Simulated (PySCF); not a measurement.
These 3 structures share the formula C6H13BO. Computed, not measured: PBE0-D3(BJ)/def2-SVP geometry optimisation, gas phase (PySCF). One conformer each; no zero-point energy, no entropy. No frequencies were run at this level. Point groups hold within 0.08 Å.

Task: Order them by energy at this level, lowest first, and give relative energies in kJ/mol.
A. `[CH3:1][O:2][CH2:3][B:4]1[CH2:5][CH2:6][CH2:7][CH2:8]1` with C1–O2–C3–B4 178°, O2–C3–B4–C5 175°, C3–B4–C5–C6 165°, B4–C5–C6–C7 32°, C5–C6–C7–C8 -39°, C6–C7–C8–B4 30°
B. `[CH3:1][O:2][C@H:3]1[CH2:4][BH:5][CH2:6][CH2:7][CH2:8]1` with C1–O2–C3–C4 69°, O2–C3–C4–B5 158°, C3–C4–B5–C6 -18°, C4–B5–C6–C7 18°, B5–C6–C7–C8 -38°
C. `[CH3:1][O:2][CH2:3][C@H:4]1[BH:5][CH2:6][CH2:7][CH2:8]1` with C1–O2–C3–C4 -179°, O2–C3–C4–B5 -53°, C3–C4–B5–C6 137°, C4–B5–C6–C7 12°, B5–C6–C7–C8 -31°, C6–C7–C8–C4 38°

Result: A (0.0), B (4.4), C (30.1).

Neighbours about 10 kJ/mol apart or less (COCB1CCCC1 and CO[C@H]1CBCCC1) can change places with a better method, another conformer or zero-point energy.

| SMILES | E (Eh) | E rel (kJ/mol) | dipole (D) | point group | A, B, C (MHz) |
| --- | --- | --- | --- | --- | --- |
| COCB1CCCC1 | -335.89609 | 0.0 | 1.17 | C1 | 5337, 963.2, 848.2 |
| CO[C@H]1CBCCC1 | -335.89442 | 4.4 | 0.75 | C1 | 4118, 1353, 1088 |
| COC[C@H]1BCCC1 | -335.88461 | 30.1 | 1.09 | C1 | 4296, 1164, 1102 |

Task: How do the relative energies change in single points at PBE0/pcSseg-1 (no added dispersion term) on the same geometries?

Result: 
```csv
SMILES,PBE0-D3(BJ)/def2-SVP (kJ/mol),PBE0/pcSseg-1 (kJ/mol),shift
COCB1CCCC1,0.0,0.0,0.0
CO[C@H]1CBCCC1,4.4,8.0,+3.6
COC[C@H]1BCCC1,30.1,32.5,+2.4
```

Each column counts from its own lowest isomer. The order is unchanged; the largest shift is 3.6 kJ/mol.

Task: As an exercise, what shares would exp(−E/RT) give at 1000 K from these electronic energies alone (no entropy, no degeneracies)?

Result: RT = 8.314 kJ/mol: COCB1CCCC1 61.8 %, CO[C@H]1CBCCC1 36.5 %, COC[C@H]1BCCC1 1.7 %.

Wall-clock times with 21 atoms in the input: PBE0/pcSseg-1 NMR shielding (3 runs), 30 s to 1.7 min each; PBE0-D3(BJ)/def2-SVP geometry optimisation (3 runs), 1.7 to 5 min each. They ran on one thread of various Arm Neoverse and Intel Xeon processors. The times give a sense of scale, and aren't a controlled comparison. The hosts were shared with other jobs, which can slow a run.
